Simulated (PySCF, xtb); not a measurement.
Al(Me)(PH2)2 (CH₇AlP₂), SMILES [PH2][Al]([PH2])[CH3]. One conformer was computed; it need not be the lowest.

Harmonic wavenumbers (cm⁻¹) from GFN2-xTB (xtb 6.7.1) at its own minimum, in rising order: 27, 58, 76, 93, 102, 148, 334, 430, 451, 456, 467, 497, 552, 566, 642, 1123, 1123, 1300, 1446, 1452, 2152, 2171, 2219, 2254, 2908, 2915, 2923.

Question: What does TPSSh-D3(BJ)/def2-SVP (PySCF 2.14.0) give at its own minimum? (Estimate from the structure and the level; the computed values follow.)

Answer: 18, 95, 111, 135, 141, 146, 329, 451, 459, 507, 555, 606, 643, 683, 715, 1093, 1103, 1227, 1440, 1444, 2394, 2395, 2410, 2412, 3012, 3093, 3114. Paired by order, the mean absolute difference is 80 cm⁻¹ and the zero-point energies are 41.3 and 43.9 kcal/mol.
